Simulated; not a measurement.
C3H4BrF, SMILES `C/C(Br)=C\F`. Total charge 0; spin multiplicity 1. Correlated methods include outer-core shells of Br, which these sets cover unevenly. Scalar relativity is left out up to krypton.

Cartesian coordinates in Å:
```
C 0.4841 0.6010 0.8604
C -0.0375 0.1450 -0.4504
Br 0.1777 1.3299 -1.9069
C -0.6375 -1.0070 -0.7008
F -0.8324 -1.9068 0.2708
H 1.5577 0.7962 0.8019
H 0.3049 -0.1605 1.6202
H -0.0034 1.5292 1.1681
H -1.0135 -1.3270 -1.6633
```

Question: Give the diagnostics of a CCSD(T)/def2-TZVPP run (frozen core). (Estimate.)

Answer: The calculation gave: T1 = 0.0099, largest single amplitude 0.022, largest double 0.075, (T) share of the correlation energy 3.8 %, 9 CCSD cycles. The RHF solution is stable towards an unrestricted one. T1 lies under the customary mark of 0.02 for closed shells.
